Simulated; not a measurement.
Species: Hs2+. Configuration: [Hg] 5f14 6p5.75 6d5 7s1.25 (fractional occupations, a model configuration). Method: scalar-relativistic Kohn-Sham, exchange-only PBE, spin-polarised, spherical densities, finite nucleus; open shells are filled with parallel spins first (spin-orbit coupling, left out, can overturn this in heavy ions); Fermi nuclear charge, rms radius 5.97 fm (estimated from 0.836 A^(1/3) + 0.57 fm); computed with a radial shooting solver on a logarithmic mesh with Libxc functionals.

X-ray form factor f0, the Fourier transform of the density (f0(0) = 106):

| sin(theta)/lambda (1/angstrom) | f0 (electrons) |
|---|---|
| 0.05 | 104.875 |
| 0.1 | 101.790 |
| 0.15 | 97.432 |
| 0.2 | 92.506 |
| 0.25 | 87.501 |
| 0.3 | 82.671 |
| 0.4 | 73.868 |
| 0.5 | 66.288 |
| 0.6 | 59.857 |
| 0.8 | 49.862 |
| 1 | 42.665 |
| 1.25 | 36.142 |
| 1.5 | 31.154 |
| 2 | 23.313 |

Time and hardware: the calculation behind this needed 0.67 s of wall time on one thread (processor not recorded).
